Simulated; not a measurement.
Results at the PBE0-D4/def2-TZVP geometry: LUMO energy (PBE0/def2-TZVPP) 0.08 eV; size of the dipole moment (ωB97M-V/def2-TZVPP) 2.82 D; size of the dipole moment (B3LYP/def2-TZVPP) 2.78 D.

Each molecule was computed in one conformer, which needn't be the lowest.

**Question.** Which molecule gave them?
A. `O[SiH](O)O[Si](O)(F)F`
B. `C[SiH2]C[SiH2]Cl`
C. `[OH][GeH2][CH2][GeH2][OH]`
D. `O[Si@H](Cl)[Si@H](F)Cl`

**Answer.** A. The others give `C[SiH2]C[SiH2]Cl`: 0.07, 2.19, 2.20; `O[Si@H](Cl)[Si@H](F)Cl`: -1.17, 0.19, 0.18; `[OH][GeH2][CH2][GeH2][OH]`: -0.06, 3.32, 3.28.

B3LYP here is the variant with VWN-RPA as its local correlation; programs differ in this.

Wall-clock times of runs on species here: PBE0-D4/def2-TZVP relaxation (4 runs), 16 s to 1.7 min each. They ran on 2 to 4 threads of AMD EPYC 7B13 or AMD EPYC 7R13, plus one NVIDIA H100 GPU for 3 of the runs. Shared hosts and GPUs; development build.
